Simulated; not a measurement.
Gas-phase electronic energies from the program, PBE0-D4/def2-TZVP geometries. CBS: MP2 limit from def2 TZ/QZ plus the TZ coupled-cluster correction, frozen cores. Elements past krypton have def2 core potentials. For Br, Sn outer-core shells are correlated without core-valence functions, which leaves a few kJ/mol of doubt a bond. Scalar relativity is left out up to krypton. Each species was taken in one conformer, which may not be the lowest.

Consider the formal exchange of groups at the Sn–Cl bond: `[NH2][SnH2][Cl]` + `C=C(F)Br` → `[NH2][SnH2][Br]` + `C=C(F)Cl`.

```csv
species,SCS-MP2/def2-QZVPP energy (Eh)
`[NH2][SnH2][Cl]`,-730.65947
`C=C(F)Br`,-2749.98512
`[NH2][SnH2][Br]`,-2843.92596
`C=C(F)Cl`,-636.71969
```

**Question.** Work out ΔE.

**Answer.** ΔE = (-2843.92596) + (-636.71969) − (-730.65947) − (-2749.98512) = -0.00106 Eh = -0.03 eV. CCSD(T)/CBS gives -0.06 eV.

Largest T1 diagnostic among the species: 0.012.

In def2-TZVPP, CCSD(T) changes the Hartree–Fock value by +0.09 eV (the triples alone add +0.01 eV) and MP2 changes it by +0.10 eV. From PBE to PBE0 (25 % exact exchange), in def2-TZVPP and without D4, ΔE moves by −0.03 eV.

Wall-clock times of runs on species here (6 to 7 atoms): PBE0-D4/def2-TZVPP single point (4 runs), 2.1 to 4.6 s each; PBE0-D4/def2-TZVP vibrational analysis (2 runs), 73 s to 1.7 min each. They ran on 2 threads of AMD EPYC 7R13 or Intel Xeon Platinum 8488C (where recorded). Some hosts were shared, and the program was a development build.
